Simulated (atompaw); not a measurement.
# Building the PAW (atompaw) potential for Rh (PBEsol, scalar-relativistic).

Rh (Z = 45), PAW, made with atompaw 4.2.0.5 (PBEsol, scalar-relativistic). Core [Ar] 3d10 4s2, reference 4p6 4d8.5 5s0.5 5p0. Waves: 5s (bound): rc 2.65 bohr; 5s channel at 0.7 Ry: rc 2.65 bohr; 4p (bound): rc 1.70 bohr; 5p (bound, empty): rc 1.70 bohr; 4d (bound): rc 1.65 bohr; 4d channel at 2.2 Ry: rc 1.65 bohr. Local part: bessel scheme, radius 2.10 bohr. Core correction: smooth core density matched at 1.80 bohr. Augmentation charge: besselshape compensation charge, radius 2.50 bohr; PAW radius 2.65 bohr; waves and projectors: custom rrkj vanderbiltortho.

All-electron outer shells of the reference configuration (PBEsol, scalar-relativistic, ld1.x):

| shell | level (eV) | outermost node (bohr) | outermost maximum (bohr) |
| --- | --- | --- | --- |
| 3d | -298.90 | – | 0.29 |
| 4s | -80.81 | 0.47 | 0.88 |
| 4p | -48.82 | 0.47 | 0.94 |
| 4d | -4.72 | 0.46 | 1.15 |
| 5s | -3.82 | 1.19 | 2.70 |
| 5p | -0.56 | 1.36 | 4.08 |

Results:

- Cutoffs needed: 40 Ry and 70 Ry (the cutoffs (Ry, on a coarse ladder) from which the occupation-weighted sum of valence levels, in a spherical-Bessel basis at the reference potential, stays within 10 and 1 mRy of its value at 400 Ry)
- Ghost test: no extra level below or beside the all-electron valence levels (s, p, d, f tested) (spherical-Bessel basis up to 400 Ry, 20 bohr box)
- Lowest eigenvalue of the overlap operator: 0.11 (p channel)
- Overlap eigenvalues printed by atompaw (projector basis): 0.157, 0.291, 1.56, 34.4, 69.2, 166
- Share of each valence orbital outside the PAW sphere: 5s 67 %, 4p 0 %, 5p 92 %, 4d 11 %

Generation and tests took about 8 s on one core of a shared server CPU.
